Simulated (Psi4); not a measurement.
HF₂O (SMILES F[OH+]F), charge +1, singlet, geometry from GFN2-xTB; Psi4 with CCSD/def2-SVP.

A correct input:

Psi4 was given this input:
```
memory 2 GB

molecule mol {
1 1
F 
O  1 1.356497
F  2 1.356497 1 107.440089
H  2 1.032578 3 104.892732 1 111.241755
}

set {
  basis def2-svp
  reference rhf
}

energy('ccsd')
print_variables()
```

It converges to -273.99232 Eh.

Edit:
```diff
   reference rhf
+  maxiter 2
 }
```

What does the program do after this edit?

maxiter is too small. The run doesn't converge: `Could not converge SCF iterations in 2 iterations.`.

Edit:
```diff
 F  2 1.356497 1 107.440089
-H  2 1.032578 3 104.892732 1 111.241755
+H  2 1.032578 2 104.892732 1 111.241755
 }
```

What does the program do after this edit?

Row 4 names one atom for both the bond and the angle. The program stops before any SCF cycle: `Fatal Error: Atom used multiple times on line`.

Edit:
```diff
   reference rhf
+  scf_type conv
 }
```

What happens when this is run?

scf_type has a value that isn't offered. The program stops before any SCF cycle: `Fatal Error: CONV is not a valid choice`.

Edit:
```diff
-energy('ccsd')
+enrgy('ccsd')
 print_variables()
```

Predict the outcome of the edited job.

The driver's name is misspelt. The program stops before any SCF cycle: `NameError: name 'enrgy' is not defined`.
